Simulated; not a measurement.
One geometry of trans-MoCpMe(CO)2(P(NMe2)3) (C₁₄H₂₆MoN₃O₂P), several levels of theory.

```yaml
crystal:
  periodic: [false, false, false]
  atoms:
    - {symbol: C, position_ang: [0.809172, -0.937776, 2.640455]}
    - {symbol: C, position_ang: [0.349519, 0.418302, 2.697246]}
    - {symbol: C, position_ang: [1.484972, 1.270782, 2.820842]}
    - {symbol: C, position_ang: [2.643387, 0.451103, 2.805359]}
    - {symbol: C, position_ang: [2.235680, -0.914503, 2.692745]}
    - {symbol: C, position_ang: [3.790181, 0.350656, 0.085044]}
    - {symbol: C, position_ang: [1.746392, 1.686569, -0.463300]}
    - {symbol: C, position_ang: [-1.160965, 2.627346, 0.253717]}
    - {symbol: C, position_ang: [-2.888495, 1.387662, -0.900216]}
    - {symbol: C, position_ang: [0.575956, 0.015192, -2.976607]}
    - {symbol: C, position_ang: [-1.649657, -0.893598, -2.849952]}
    - {symbol: C, position_ang: [-2.493156, -1.124546, 1.220303]}
    - {symbol: C, position_ang: [-1.190049, -2.631438, -0.151006]}
    - {symbol: C, position_ang: [1.921718, -1.370933, -0.472075]}
    - {symbol: Mo, position_ang: [1.581941, 0.132369, 0.709284]}
    - {symbol: N, position_ang: [-1.621849, 1.326679, -0.191416]}
    - {symbol: N, position_ang: [-0.506578, -0.399506, -2.102797]}
    - {symbol: N, position_ang: [-1.639627, -1.266629, 0.058382]}
    - {symbol: O, position_ang: [1.888594, 2.647252, -1.109311]}
    - {symbol: O, position_ang: [2.170151, -2.302501, -1.129475]}
    - {symbol: P, position_ang: [-0.563323, -0.005979, -0.436352]}
    - {symbol: H, position_ang: [0.185309, -1.830103, 2.602166]}
    - {symbol: H, position_ang: [-0.692061, 0.742518, 2.694229]}
    - {symbol: H, position_ang: [1.471005, 2.358009, 2.903831]}
    - {symbol: H, position_ang: [3.672583, 0.804680, 2.864072]}
    - {symbol: H, position_ang: [2.895809, -1.781989, 2.679663]}
    - {symbol: H, position_ang: [4.188194, 1.321895, 0.415627]}
    - {symbol: H, position_ang: [3.966189, 0.259439, -0.995669]}
    - {symbol: H, position_ang: [4.341995, -0.455978, 0.591400]}
    - {symbol: H, position_ang: [-0.243388, 2.525294, 0.846830]}
    - {symbol: H, position_ang: [-0.948791, 3.318284, -0.586015]}
    - {symbol: H, position_ang: [-1.934697, 3.094444, 0.890248]}
    - {symbol: H, position_ang: [-3.628584, 1.940115, -0.293647]}
    - {symbol: H, position_ang: [-2.801909, 1.905716, -1.876703]}
    - {symbol: H, position_ang: [-3.285976, 0.379519, -1.074498]}
    - {symbol: H, position_ang: [0.841912, -0.815478, -3.655947]}
    - {symbol: H, position_ang: [1.470339, 0.272416, -2.397758]}
    - {symbol: H, position_ang: [0.294054, 0.889692, -3.596923]}
    - {symbol: H, position_ang: [-2.424498, -1.270297, -2.171185]}
    - {symbol: H, position_ang: [-1.331000, -1.727396, -3.503638]}
    - {symbol: H, position_ang: [-2.092922, -0.112560, -3.499570]}
    - {symbol: H, position_ang: [-3.432305, -1.686648, 1.064153]}
    - {symbol: H, position_ang: [-2.026746, -1.518637, 2.146570]}
    - {symbol: H, position_ang: [-2.746047, -0.068956, 1.382907]}
    - {symbol: H, position_ang: [-0.598667, -3.019631, 0.703890]}
    - {symbol: H, position_ang: [-2.063331, -3.294154, -0.286707]}
    - {symbol: H, position_ang: [-0.560442, -2.696725, -1.048194]}
basis:
  gaussian: {orbitals: def2-SVP, fitting: {mean_field: def2-universal-jkfit}, initial_orbitals: start.molden}
hamiltonian: {xc: pbe, dispersion: d4}
scf: {omitted_lower_state_checks: [starts]}
output: {orbitals: {seedname: orbitals}}
```

The file start.molden holds the orbitals of an earlier run on this structure, at another level or in another basis.

```sh
$ dft run in.yaml --threads 4 --pin off --events-out ev --progress --plain --max-ram 41984MiB --backend cuda --devices 0, --max-vram 37GiB
```

Output, abridged:

```
Functional definition: PBE
2286 factors; integrals over basis functions are off by at most 2.2e-1 eV
mean field evaluation 1: about -34599.0958 eV, gradient 1.8e1 eV
mean field evaluation 2: about -34599.9383 eV, gradient 6.8e-1 eV
mean field evaluation 4: about -34599.9462 eV, gradient 2.5e-3 eV
mean field -34599.94622180 eV, -1271.5245709652 hartree, gradient 1.7e-5 eV, S^2 0.000000; 0 other end points of the search recorded, 0 dependent functions left out
reference -34599.94630442 eV, -1271.5245740015 hartree; 88, 88 occupied and 357, 357 virtual orbitals, 2286 factors
Total energy: -34602.06034572 eV, -1271.6022635864 hartree
Checks for a lower state left out: starts
```

Run time 2.7 s (4 threads of AMD EPYC 7R13 on a shared host and a share (37 GiB) of an NVIDIA H100 80GB HBM3), peak host memory 0.89 GiB.

As the first input, with `gaussian: {orbitals: def2-TZVP, fitting: {mean_field: def2-universal-jkfit}, initial_orbitals: start.molden}`, `hamiltonian: {xc: r2scan, dispersion: d4}` (abridged; 5.5 s):

```
Functional definition: r2SCAN
mean field -34650.23830155 eV, -1273.3727708068 hartree, gradient 1.8e-5 eV, S^2 0.000000
Total energy: -34650.88848759 eV, -1273.3966647033 hartree
Checks for a lower state left out: starts
```

Geometry: r2SCAN-D4/def2-SVP.

In the def2 sets Mo takes a core potential; there is no spin–orbit coupling. Single mean-field runs in def2-SVP, def2-TZVP are fitted with def2-universal-jkfit.
